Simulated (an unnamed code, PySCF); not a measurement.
Stretching the C1–H4 bond in N-methylmethanimine (SMILES C=NC) (multiplicity 1 held, fragments rigid). Energies count from the point at 1.092 Å.
Geometry at that point (charge 0, multiplicity 1):
| atom | x (Å) | y (Å) | z (Å) |
|---|---|---|---|
| C | 1.0907 | -0.3756 | -0.0039 |
| N | -0.0396 | 0.4998 | 0.2247 |
| C | -1.1803 | 0.1063 | -0.1344 |
| H | 1.8220 | 0.1452 | -0.6258 |
| H | 1.5768 | -0.5834 | 0.9517 |
| H | 0.8208 | -1.3261 | -0.4849 |
| H | -1.3608 | -0.8667 | -0.6118 |
| H | -2.0440 | 0.7482 | 0.0278 |

Restricted levels (R-, RO-) in cc, def2 and unpolarised 6-31G sets keep to the state of the molecule at rest. Unrestricted levels (U-) break spin symmetry where that is lower. Curves can end on different states.

Frozen-core correlation. Rows in 6-31G* carry no dispersion term and start afresh at each structure (6-31G* with six Cartesian d functions).

Programs: the unnamed code with Gaussian orbitals; PySCF for 6-31G* rows. Each number belongs to the level named beside it.

### Question
One of these levels gives 95.63 kcal/mol for the energy at R = 3.495 Å. Which?
A) U-PBE/cc-pVTZ
B) U-SCS-MP2/cc-pVTZ
C) R-BP86/6-31G*
D) R-CCSD(T)/cc-pVTZ

### Answer
D, R-CCSD(T)/cc-pVTZ. The others give 106.44 (U-PBE/cc-pVTZ), 132.14 (R-BP86/6-31G*), 118.91 (U-SCS-MP2/cc-pVTZ).

This far out, restricted CCSD(T) breaks down and falls well below U-CCSD(T) in the same basis, so 95.63 kcal/mol reflects a failure of the method and is not the true energy of the stretched bond.

Doubts at one or more of the structures used: a spin-contaminated determinant (U-PBE/cc-pVTZ, U-SCS-MP2/cc-pVTZ); a restricted determinant that unrestricted orbitals would lower (R-BP86/6-31G*, R-CCSD(T)/cc-pVTZ); other coupled-cluster roots lie near (R-CCSD(T)/cc-pVTZ); T1 above 0.05 (R-CCSD(T)/cc-pVTZ).
